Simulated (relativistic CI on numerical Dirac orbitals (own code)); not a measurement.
**Bk25+: sensitivity of the levels to the model**

Base calculation: Dirac-Coulomb-Breit CI, separate exchange-only KLI orbitals for each configuration, model QED (radiative potential, 1s self-energy scaled to tabulated hydrogen-like ionisation energies), unscaled Slater integrals.

Configurations in the expansion (outside the closed core [Kr] 4d10 4f14): 5s2 5p6 5d4, 5s2 5p6 5d3 5f, 5s2 5p5 5d5, 5s2 5p6 5d3 6s, 5s2 5p6 5d3 5g, 5s 5p6 5d5, 5s2 5p6 5d3 6p, 5s2 5p6 5d2 5f 6s, 5s 5p6 5d4 5f, 5s2 5p6 5d2 6s 6p, 5s2 5p6 5d3 6d, 5s2 5p6 5d2 6s2, 5s2 5p6 5d 5f 6s2, 5s2 5p6 5d 5g 6s2, 5s2 5p6 5d 6s2 6p, 5p6 5d6, 5p5 5d7. Double excitations out of closed p, d and f shells are left out; levels of such configurations are missing from the list, as are those of other unlisted configurations, and high levels can miss mixing partners.

Variants: (1) configuration mixing switched off. Shifts of the energy above 5s2 5p6 5d4 3P_0, in cm⁻¹, for the lowest level and the first level of each name with at least 55 % of one term (blank where a level changes its place among those of its configuration and J or its character, or is not in the variant):

```json
{"Level": "5s2 5p6 5d4 3P_0", "Base": "0", "Δ(1)": "0"}
{"Level": "5s2 5p6 5d4 5D_1", "Base": "101865", "Δ(1)": "-479"}
{"Level": "5s2 5p6 5d4 5D_0", "Base": "222855", "Δ(1)": "+14"}
{"Level": "5s2 5p6 5d4 3H_5", "Base": "243972", "Δ(1)": "+163"}
{"Level": "5s2 5p6 5d4 3G_4", "Base": "261277", "Δ(1)": "+1189"}
{"Level": "5s2 5p6 5d4 3G_5", "Base": "369354", "Δ(1)": "+565"}
{"Level": "5s2 5p6 5d4 1S_0", "Base": "406165", "Δ(1)": "+3905"}
{"Level": "5s2 5p6 5d4 1G_4", "Base": "422535", "Δ(1)": "+1564"}
```

At this charge energies of transitions that change n are usually good to better than 1 %, and those within a shell (Δn = 0) to a few per cent. Terms inside the open d or f shell come out 10 to 20 % too wide with unscaled integrals.

Ionisation energy from the two ground configurations alone: base 700.46 eV. The NIST ASD value (theoretical) is 700 eV.

LS names give the leading component of a level, which can be under half, so a name can repeat, a term be missing and a line seem to break the LS rules.

Cost: of two timed runs behind this, the shorter took 3.1 s of wall time and the longer 3.2 s, on one thread of AMD EPYC 7R43 (Zen 3). The hosts were shared with other jobs, which can slow a run.
